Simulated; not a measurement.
`FBO[SiH3]` + `C=[N][Al]([NH2])[OH]` → `O[SiH2]OBF` + `C=[N][AlH][NH2]`  (redistribution)

Calculated with an electronic-structure code (gas phase, PBE0-D4/def2-TZVP geometries, no zero-point term in ΔE). CCSD(T)/CBS is the MP2 limit (def2-TZVPP, def2-QZVPP) plus CCSD(T) − MP2 in def2-TZVPP, frozen cores. Each species was taken in one conformer, which may not be the lowest.

`FBO[SiH3]`:

Z-matrix (Å, degrees):
```
Si
O 1 1.655
H 1 1.481 2 108.0
H 1 1.481 2 108.0 3 -119.2
H 1 1.485 2 110.1 3 120.4
B 2 1.342 1 134.0 3 -120.1
F 6 1.324 2 118.3 1 180.0
H 6 1.198 2 123.1 1 0.0
```

`C=[N][Al]([NH2])[OH]`:

Cartesian coordinates in Å:
```
C -0.116 2.273 -0.648
N -0.050 1.169 -0.082
Al 0.287 -0.502 0.317
N -0.916 -1.744 -0.036
O 1.748 -0.836 1.109
H 0.321 2.475 -1.641
H -0.624 3.138 -0.190
H -0.824 -2.723 0.172
H -1.806 -1.561 -0.468
H 1.979 -1.689 1.468
```

`O[SiH2]OBF`:

```xyz
9

O    -1.184    1.190    0.719
Si    0.165    1.107   -0.200
O     0.779   -0.419   -0.305
B     0.453   -1.661    0.082
F     1.298   -2.645   -0.190
H    -2.016    0.881    0.359
H    -0.104    1.534   -1.593
H     1.175    1.942    0.476
H    -0.565   -1.928    0.652
```

`C=[N][AlH][NH2]`:

```xyz
9

C    -2.052   -0.667    0.149
N    -0.952   -0.176   -0.150
Al    0.581    0.539   -0.605
N     1.991    0.290    0.429
H    -2.793   -0.135    0.770
H    -2.368   -1.670   -0.183
H     0.682    1.389   -1.928
H     2.008   -0.238    1.285
H     2.903    0.669    0.232
```

```csv
species,CCSD(T)/CBS(def2) energy (Eh)
`FBO[SiH3]`,-491.38634
`C=[N][Al]([NH2])[OH]`,-467.75619
`O[SiH2]OBF`,-566.62369
`C=[N][AlH][NH2]`,-392.51195
```

Work out ΔE.

ΔE = (-566.62369) + (-392.51195) − (-491.38634) − (-467.75619) = 0.00689 Eh = +4.3 kcal/mol.

Largest T1 diagnostic among the species: 0.013.

In def2-TZVPP, CCSD(T) changes the Hartree–Fock value by +0.8 kcal/mol (the triples alone add −0.1 kcal/mol) and MP2 changes it by +1.1 kcal/mol.

Wall-clock times of runs on species here (8 to 10 atoms): PBE0-D4/def2-TZVPP single point (4 runs), 1.8 to 3.6 s each on 2 to 4 threads; MP2/def2-QZVPP single point (4 runs), 12 to 26 s each on 2 to 4 threads; CCSD(T)/def2-TZVPP single point (4 runs), 14 s to 2.9 min each on 2 to 4 threads, plus one NVIDIA H100 GPU for one of the runs; PBE0-D4/def2-TZVP vibrational analysis (3 runs), 2 to 2.6 min each on 2 threads. They ran on various AMD EPYC and Arm Neoverse processors (where recorded). Some hosts and some GPUs were shared, so the times are rough. The program was a development build.
